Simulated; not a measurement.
No+, 101 electrons, occupied as [Rn] 5f14 7s1.

All-electron calculation, scalar-relativistic Kohn-Sham, exchange-only LDA, spin-polarised, spherical densities, point nucleus; open shells are filled with parallel spins first (spin-orbit coupling, left out, can overturn this in heavy ions). Program: a radial shooting solver on a logarithmic mesh with Libxc functionals.

Energy parts (Ry):
part                    energy
total              -73127.1311
kinetic             91004.7141
electron-nucleus  -189805.5656
Hartree             26760.8720
exchange            -1087.1516

Orbitals (lengths in bohr, moments of r in powers of bohr):
[
 {"orbital": "1s up", "occ.": "1", "eigenvalue (Ry)": "-11051.96", "<1/r>": "151.3"},
 {"orbital": "1s down", "occ.": "1", "eigenvalue (Ry)": "-11051.96", "<1/r>": "151.3"},
 {"orbital": "2s up", "occ.": "1", "eigenvalue (Ry)": "-2153.444", "<1/r>": "35.65"},
 {"orbital": "2s down", "occ.": "1", "eigenvalue (Ry)": "-2153.444", "<1/r>": "35.65"},
 {"orbital": "2p up", "occ.": "3", "eigenvalue (Ry)": "-1709.074", "<1/r>": "27.62"},
 {"orbital": "2p down", "occ.": "3", "eigenvalue (Ry)": "-1709.074", "<1/r>": "27.62"},
 {"orbital": "3s up", "occ.": "1", "eigenvalue (Ry)": "-560.8838", "<1/r>": "12.95"},
 {"orbital": "3s down", "occ.": "1", "eigenvalue (Ry)": "-560.8841", "<1/r>": "12.95"},
 {"orbital": "3p up", "occ.": "3", "eigenvalue (Ry)": "-440.5581", "<1/r>": "10.74"},
 {"orbital": "3p down", "occ.": "3", "eigenvalue (Ry)": "-440.5584", "<1/r>": "10.74"},
 {"orbital": "3d up", "occ.": "5", "eigenvalue (Ry)": "-353.6741", "<1/r>": "9.830"},
 {"orbital": "3d down", "occ.": "5", "eigenvalue (Ry)": "-353.6743", "<1/r>": "9.830"},
 {"orbital": "4s up", "occ.": "1", "eigenvalue (Ry)": "-151.1044", "<1/r>": "5.673"},
 {"orbital": "4s down", "occ.": "1", "eigenvalue (Ry)": "-151.1044", "<1/r>": "5.673"},
 {"orbital": "4p up", "occ.": "3", "eigenvalue (Ry)": "-112.0526", "<1/r>": "4.811"},
 {"orbital": "4p down", "occ.": "3", "eigenvalue (Ry)": "-112.0525", "<1/r>": "4.811"},
 {"orbital": "4d up", "occ.": "5", "eigenvalue (Ry)": "-78.96627", "<1/r>": "4.335"},
 {"orbital": "4d down", "occ.": "5", "eigenvalue (Ry)": "-78.96620", "<1/r>": "4.335"},
 {"orbital": "4f up", "occ.": "7", "eigenvalue (Ry)": "-45.90952", "<1/r>": "3.995"},
 {"orbital": "4f down", "occ.": "7", "eigenvalue (Ry)": "-45.90964", "<1/r>": "3.995"},
 {"orbital": "5s up", "occ.": "1", "eigenvalue (Ry)": "-35.24619", "<1/r>": "2.642"},
 {"orbital": "5s down", "occ.": "1", "eigenvalue (Ry)": "-35.24710", "<1/r>": "2.641"},
 {"orbital": "5p up", "occ.": "3", "eigenvalue (Ry)": "-22.61792", "<1/r>": "2.221"},
 {"orbital": "5p down", "occ.": "3", "eigenvalue (Ry)": "-22.61897", "<1/r>": "2.221"},
 {"orbital": "5d up", "occ.": "5", "eigenvalue (Ry)": "-11.16958", "<1/r>": "1.866"},
 {"orbital": "5d down", "occ.": "5", "eigenvalue (Ry)": "-11.17043", "<1/r>": "1.866"},
 {"orbital": "5f up", "occ.": "7", "eigenvalue (Ry)": "-0.84653", "<1/r>": "1.275"},
 {"orbital": "5f down", "occ.": "7", "eigenvalue (Ry)": "-0.84252", "<1/r>": "1.281"},
 {"orbital": "6s up", "occ.": "1", "eigenvalue (Ry)": "-5.14074", "<1/r>": "1.107"},
 {"orbital": "6s down", "occ.": "1", "eigenvalue (Ry)": "-5.13841", "<1/r>": "1.108"},
 {"orbital": "6p up", "occ.": "3", "eigenvalue (Ry)": "-2.32310", "<1/r>": "0.8240"},
 {"orbital": "6p down", "occ.": "3", "eigenvalue (Ry)": "-2.30882", "<1/r>": "0.8293"},
 {"orbital": "7s up", "occ.": "1", "eigenvalue (Ry)": "-0.71342", "<1/r>": "0.3616"},
 {"orbital": "7s down", "occ.": "0", "eigenvalue (Ry)": "-0.60116", "<1/r>": "0.3694"}
]

The highest occupied level is 7s up at -9.707 eV. Spin moment in Bohr magnetons: 1. Summed over all electrons, <r^2> = 65.40 bohr^2, which gives a Langevin (diamagnetic) susceptibility term of -51.8 x 10^-6 cm^3/mol.

Cost: the run behind this took 0.42 s (wall time) on one thread (processor not recorded).
